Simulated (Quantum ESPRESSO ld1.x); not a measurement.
Input (ld1.x (Quantum ESPRESSO 7.5)):

```
 &input
    atom='Fm',
    iswitch=1,
    rel=2,
    dft='PBESOL',
    config='[Hg] 5f5',
    rel_dist='average',
    verbosity='high',
    lsmall=.true.,
    prefix='ld1',
    max_out_wfc=37,
    file_charge='ld1.rho',
 /
```

Command: `OMP_NUM_THREADS=1 ld1.x < ld1.in > ld1.out`

It prints (banner and zero overlaps left out):

```
     Program LD1 v.7.5 starts

     --------------------------- All-electron run ----------------------------

     dirac relativistic calculation

     atomic number is100.00
     dft =PBESOL   lsd =0 sic =0 latt =0  beta=0.20 tr2=1.0E-14
     Exchange-correlation= PBESOL
                           (   1   4  10   8   0   0   0)
     mesh =2153 r(mesh) = 100.56757 a.u. xmin = -8.00 dx = 0.00800
     1 Ry =  13.60569312 eV, c = 137.03599908

     n l j   nl                  e(Ry)          e(Ha)          e(eV)
     Spin orbit split results
     1 0 0.5 1S 1( 2.00)  -10496.901229285   -5248.450614643-142817.6168680
     2 0 0.5 2S 1( 2.00)   -2042.642527351   -1021.321263676 -27791.5673871
     2 1 0.5 2P 1( 2.00)   -1974.343686142    -987.171843071 -26862.3143130
     2 1 1.5 2P 1( 4.00)   -1544.126681152    -772.063340576 -21008.9137668
     3 0 0.5 3S 1( 2.00)    -544.794602145    -272.397301073  -7412.3081719
     3 1 0.5 3P 1( 2.00)    -513.983656532    -256.991828266  -6993.1039010
     3 1 1.5 3P 1( 4.00)    -412.669501741    -206.334750870  -5614.6546019
     4 0 0.5 4S 1( 2.00)    -160.808186970     -80.404093485  -2187.9068436
     4 1 0.5 4P 1( 2.00)    -146.645921175     -73.322960588  -1995.2194012
     4 1 1.5 4P 1( 4.00)    -119.078717160     -59.539358580  -1620.1484832
     3 2 1.5 3D 1( 4.00)    -365.999127671    -182.999563836  -4979.6718144
     3 2 2.5 3D 1( 6.00)    -346.570045413    -173.285022707  -4715.3256835
     5 0 0.5 5S 1( 2.00)     -52.895394577     -26.447697289   -719.6785062
     5 1 0.5 5P 1( 2.00)     -47.025998476     -23.512999238   -639.8213041
     5 1 1.5 5P 1( 4.00)     -39.661429911     -19.830714956   -539.6212442
     4 2 1.5 4D 1( 4.00)     -97.229464267     -48.614732134  -1322.8742533
     4 2 2.5 4D 1( 6.00)     -92.339782915     -46.169891457  -1256.3467494
     6 0 0.5 6S 1( 2.00)     -22.617392511     -11.308696255   -307.7253017
     5 2 1.5 5D 1( 4.00)     -31.063465357     -15.531732678   -422.6399770
     5 2 2.5 5D 1( 6.00)     -29.915596886     -14.957798443   -407.0224308
     4 3 2.5 4F 1( 6.00)     -63.566257968     -31.783128984   -864.8629989
     4 3 3.5 4F 1( 8.00)     -62.204161472     -31.102080736   -846.3307320
     5 3 2.5 5F 1( 2.14)     -19.911803356      -9.955901678   -270.9138860
     5 3 3.5 5F 1( 2.86)     -19.678449597      -9.839224798   -267.7389463
     Averaged results
     1 0     1S 1( 2.00)  -10496.901229285   -5248.450614643-142817.6168680
     2 0     2S 1( 2.00)   -2042.642527351   -1021.321263676 -27791.5673871
     2 1     2P 1( 6.00)   -1687.532349482    -843.766174741 -22960.0472822
     3 0     3S 1( 2.00)    -544.794602145    -272.397301073  -7412.3081719
     3 1     3P 1( 6.00)    -446.440886671    -223.220443336  -6074.1377016
     4 0     4S 1( 2.00)    -160.808186970     -80.404093485  -2187.9068436
     4 1     4P 1( 6.00)    -128.267785165     -64.133892583  -1745.1721225
     3 2     3D 1(10.00)    -354.341678316    -177.170839158  -4821.0641359
     5 0     5S 1( 2.00)     -52.895394577     -26.447697289   -719.6785062
     5 1     5P 1( 6.00)     -42.116286099     -21.058143050   -573.0212641
     4 2     4D 1(10.00)     -94.295655456     -47.147827728  -1282.9577510
     6 0     6S 1( 2.00)     -22.617392511     -11.308696255   -307.7253017
     5 2     5D 1(10.00)     -30.374744275     -15.187372137   -413.2694493
     4 3     4F 1(14.00)     -62.787917113     -31.393958557   -854.2731321
     5 3     5F 1( 5.00)     -19.778458351      -9.889229175   -269.0996348

     final scf error:  9.9E-15 reached in  39 iterations

     Etot =  -69696.622674 Ry,  -34848.311337 Ha, -948270.859817 eV

     Ekin =   90429.029084 Ry,   45214.514542 Ha, 1230349.619129 eV
     Encl = -182847.150823 Ry,  -91423.575412 Ha,-2487762.222515 eV
     Eh   =   23804.935644 Ry,   11902.467822 Ha,  323882.649179 eV
     Exc  =   -1083.436579 Ry,    -541.718289 Ha,  -14740.905611 eV
```

Run on one thread of a shared host, so times are rough (Intel(R) Xeon(R) Processor @ 2.60GHz): 0.83 s of CPU time, 0.97 s wall, 39 iterations on 2153 mesh points.
